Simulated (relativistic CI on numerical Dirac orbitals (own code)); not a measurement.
# Line list: Forbidden lines, Rg104+

These numbers are calculated, not measured: Dirac-Coulomb-Breit CI, orbitals from a KLI potential per configuration, QED by a radiative potential, unscaled Slater integrals (own radial code, finite nucleus).

Configurations in the expansion (outside the closed core 1s2): 2s²2p³, 2s2p⁴, 2p⁵, 2s²2p²3s, 2s²2p²3p, 2s²2p²3d, 2p⁴3s, 2s2p³3s, 2p⁴3p, 2p⁴3d, 2s²2p²4s, 2s2p³3p, 2s²2p²4p, 2s²2p3s², 2s²2p²4d, 2s²2p²4f. Levels of other configurations are missing.

```tsv
λ vac (nm)	Lower	Upper	Type	A (s⁻¹)	E lower (Ry)	E upper (Ry)
0.03707	2s²2p³ ²P°3/2 [1]	2s²2p²3d ⁴D7/2 [62]	M2	1.67e+12	0.00	2458.41
0.03782	2s²2p³ ²P°3/2 [1]	2s²2p²3p ²P°1/2 [48]	E2	8.83e+12	0.00	2409.31
0.03788	2s²2p³ ²P°3/2 [1]	2s²2p²3p ²D°5/2 [47]	E2	1.30e+13	0.00	2405.64
0.03788	2s²2p³ ²P°3/2 [1]	2s²2p²3p ⁴S°3/2 [46]	M1	3.48e+12	0.00	2405.39
0.03794	2s²2p³ ²P°3/2 [1]	2s²2p²3p ²D°3/2 [45]	E2	1.29e+13	0.00	2401.60
0.03794	2s²2p³ ²P°3/2 [1]	2s²2p²3p ²F°7/2 [44]	E2	1.54e+13	0.00	2401.55
0.03795	2s²2p³ ²P°3/2 [1]	2s²2p²3p ⁴D°5/2 [42]	M1	3.56e+12	0.00	2401.15
0.04085	2s²2p³ ²P°3/2 [1]	2s²2p²4f ²F°7/2 [41]	E2	7.24e+13	0.00	2230.76
0.05424	2s²2p³ ²D°5/2 [3]	2s²2p²3d ²G9/2 [64]	M2	2.14e+12	778.98	2458.99
0.05586	2s²2p³ ⁴S°3/2 [2]	2s²2p²3p ²P°1/2 [48]	E2	1.23e+13	778.10	2409.31
0.05589	2s²2p³ ²D°5/2 [3]	2s²2p²3p ²P°1/2 [48]	E2	2.14e+13	778.98	2409.31
0.05613	2s²2p³ ⁴S°3/2 [2]	2s²2p²3p ²D°3/2 [45]	E2	3.98e+12	778.10	2401.60
0.05614	2s²2p³ ⁴S°3/2 [2]	2s²2p²3p ²P°1/2 [43]	E2	9.20e+12	778.10	2401.45
0.05615	2s²2p³ ⁴S°3/2 [2]	2s²2p²3p ⁴D°5/2 [42]	E2	1.06e+13	778.10	2401.15
0.05616	2s²2p³ ²D°5/2 [3]	2s²2p²3p ²D°3/2 [45]	E2	9.18e+12	778.98	2401.60
0.05616	2s²2p³ ²D°5/2 [3]	2s²2p²3p ²F°7/2 [44]	E2	1.20e+13	778.98	2401.55
0.05623	2s²2p³ ²P°3/2 [1]	2s²2p²3p ²P°3/2 [13]	E2	1.67e+13	0.00	1620.51
0.05631	2s²2p³ ²P°1/2 [4]	2s²2p²3p ²D°5/2 [47]	E2	6.70e+12	787.29	2405.64
0.05631	2s2p⁴ ⁴P5/2 [5]	2s2p³3p ⁴D7/2 [57]	E2	1.20e+13	824.69	2442.98
0.05632	2s²2p³ ²P°1/2 [4]	2s²2p²3p ⁴S°3/2 [46]	E2	6.64e+12	787.29	2405.39
0.06503	2s²2p³ ²D°5/2 [3]	2s²2p²3p ²P°3/2 [28]	E2	1.41e+13	778.98	2180.35
0.06539	2s²2p³ ⁴S°3/2 [2]	2s²2p²3p ²F°5/2 [27]	E2	3.70e+12	778.10	2171.65
0.06541	2s²2p³ ⁴S°3/2 [2]	2s²2p²3p ⁴D°3/2 [26]	E2	1.49e+13	778.10	2171.34
0.06541	2s²2p³ ⁴S°3/2 [2]	2s²2p²3p ⁴P°1/2 [25]	E2	7.98e+12	778.10	2171.19
0.06543	2s²2p³ ²D°5/2 [3]	2s²2p²3p ²F°5/2 [27]	E2	1.48e+13	778.98	2171.65
0.06555	2s²2p³ ²P°3/2 [1]	2s²2p²3p ²P°1/2 [9]	E2	2.64e+13	0.00	1390.14
0.06583	2s²2p³ ²P°1/2 [4]	2s²2p²3p ²F°5/2 [27]	E2	5.15e+12	787.29	2171.65
0.11494	2s²2p³ ⁴S°3/2 [2]	2s²2p³ ²P°3/2 [10]	M1	9.30e+12	778.10	1570.93
0.11663	2s²2p²3d ²D5/2 [18]	2s²2p²3d ⁴D7/2 [62]	M1	5.36e+12	1677.10	2458.41
0.11711	2s²2p³ ²P°3/2 [1]	2s²2p³ ⁴S°3/2 [2]	M1	9.00e+12	0.00	778.10
```

Terms are leading LS components. Brackets give the number of a level in order of energy, since labels repeat. The list gives strong lines, with weight on those to low levels, among the lowest 157 of 289 levels, so that lines to higher ones, which can be the strongest, are missing. Levels whose partners in the same complex of configurations lie outside the list can be far off, and so can their lines. Rates are taken at the computed energies, electric ones in the length gauge.

At this charge energies of transitions that change n are usually good to better than 1 %, and those within a shell (Δn = 0) to a few per cent.

LS names give the leading component of a level, which can be under half, so a name can repeat, a term be missing and a line seem to break the LS rules.

Run time: the calculation behind this took 0.73 s (wall time) on one thread (processor not recorded).
